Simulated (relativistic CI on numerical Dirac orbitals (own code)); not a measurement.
# One change at a time: At81+

Base calculation: Dirac-Coulomb-Breit CI, separate exchange-only KLI orbitals for each configuration, a model potential for QED, unscaled Slater integrals.

CI space (outside the closed core 1s2): 2s2, 2s 2p, 2p2, 2p 3s, 2p 3p, 2s 3s, 2s 3p, 2s 3d, 2s 4s, 2s 4p, 2s 4d, 2s 4f, 3s2, 3s 3p, 3p2. Levels of other configurations are missing.

The lowest level and the first level of each name with at least 55 % of one term (blank where a level has no safe partner in the second run):

| Level | Base (eV) | Shift (eV) |
| --- | --- | --- |
| 2s2 1S_0 | 0.0 | 0.0 |
| 2s 2p 3P°_0 | 224.9 | -11.4 |
| 2s 2p 3P°_1 | 263.4 | -11.3 |
| 2p2 3P_0 | 620.9 | -20.3 |
| 2s 2p 3P°_2 | 3042.3 | -11.6 |
| 2s 2p 1P°_1 | 3151.8 | -11.5 |
| 2p2 3P_1 | 3384.5 | -11.5 |
| 2p2 1D_2 | 3402.1 | -11.3 |
| 2p2 3P_2 | 6219.1 | -11.5 |
| 2p2 1S_0 | 6301.6 | -13.6 |
| 2s 3s 3S_1 | 15254.4 | -10.7 |
| 2s 3s 1S_0 | 15298.5 | -7.7 |
| 2s 3p 3P°_1 | 15356.0 | -10.3 |
| 2s 3p 3P°_0 | 15357.1 | -11.7 |
| 2p 3s 3P°_0 | 15528.2 | -11.8 |
| 2p 3s 3P°_1 | 15531.1 | -11.9 |
| 2p 3p 3D_1 | 15588.7 | -11.3 |
| 2p 3p 3P_0 | 15659.1 | -15.3 |
| 2s 3p 3P°_2 | 16191.4 | -11.6 |
| 2s 3p 1P°_1 | 16200.1 | -12.3 |
| 2s 3d 3D_1 | 16229.8 | -12.0 |
| 2s 3d 3D_2 | 16235.4 | -11.3 |

At this charge energies of transitions that change n are usually good to better than 1 %, and those within a shell (Δn = 0) to a few per cent.

(1) One thing was changed in a second run, which moved the levels as shown. Which?
A. Breit term removed
B. configuration mixing switched off
C. QED terms removed
D. P86 correlation estimate
E. one mean potential for all configurations

## Answers

(1) B. Configuration mixing switched off. Without mixing, levels that were pushed by configurations of the same parity and J return to their single-configuration places.

LS names give the leading component of a level, which can be under half, so a name can repeat, a term be missing and a line seem to break the LS rules.

Cost: of two timed runs behind this, the shorter took 0.35 s of wall time and the longer 0.37 s, on one thread (processor not recorded).
